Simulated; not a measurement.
Reactions of `O=COC[SiH2]Cl`.

Program: an electronic-structure code. Geometries: PBE0-D4/def2-TZVP. ΔE: electronic, gas phase. CCSD(T)/CBS adds triple-zeta CCSD(T) − MP2 to the extrapolated MP2 energy (def2 sets, frozen cores). This one scheme is used for every species. DFT in def2-TZVPP. Elements past krypton have def2 core potentials. For Ge, I outer-core shells are correlated without core-valence functions, which leaves a few kJ/mol of doubt a bond. Scalar relativity is left out up to krypton. Each species was taken in one conformer, which may not be the lowest.

```csv
reaction,MP2/CBS(def2) (kJ/mol),r2SCAN-D4 (kJ/mol)
`O=COC[SiH2]Cl` + `O[SiH3]` → `O=CO[SiH3]` + `OC[SiH2]Cl`,18,17
`O=COC[SiH2]Cl` + `N[SiH3]` → `[SiH3]N[SiH2]Cl` + `COC=O`,-93,-87
`O=COC[SiH2]Cl` + `[NH2][GeH3]` → `Cl[SiH2][NH][GeH3]` + `COC=O`,-97,-90
`O=COC[SiH2]Cl` + `[SiH3][SiH2]Cl` → `O=C[SiH]([SiH3])Cl` + `OC[SiH2]Cl`,62,71
`O=COC[SiH2]Cl` + `C=N` → `C=N[SiH2]Cl` + `COC=O`,-72,-69
`O=COC[SiH2]Cl` → `O=CC[SiH](O)Cl`,-178,-158
`O=COC[SiH2]Cl` + `F[SiH3]` → `F[SiH2][SiH2]Cl` + `COC=O`,1,-9
`O=COC[SiH2]Cl` → `COC=O` + `[SiH]Cl`,197,195
`O=COC[SiH2]Cl` + HI → `Cl[SiH2]CI` + `O=CO`,-71,-48
`O=COC[SiH2]Cl` + H₂ → `O=COC[SiH3]` + HCl,89,83
```

**Question.** Give the CCSD(T)/CBS values in the same order. (Estimate.)

**Answer.** Computed: 16, -90, -94, 60, -66, -169, -4, 180, -59, 79 kJ/mol.

Largest T1 diagnostic: 0.016, for `O=CO`.

Wall times of runs on species here (2 to 11 atoms): PBE0-D4/def2-TZVPP single point (23 runs), 0.05 to 5.5 s each; PBE0-D4/def2-TZVP vibrational analysis (18 runs), 0.15 s to 4.7 min each. They ran on 2 to 4 threads of various AMD EPYC, Arm Neoverse and Intel Xeon processors (where recorded). Some hosts were shared with other jobs. The program was a development build.
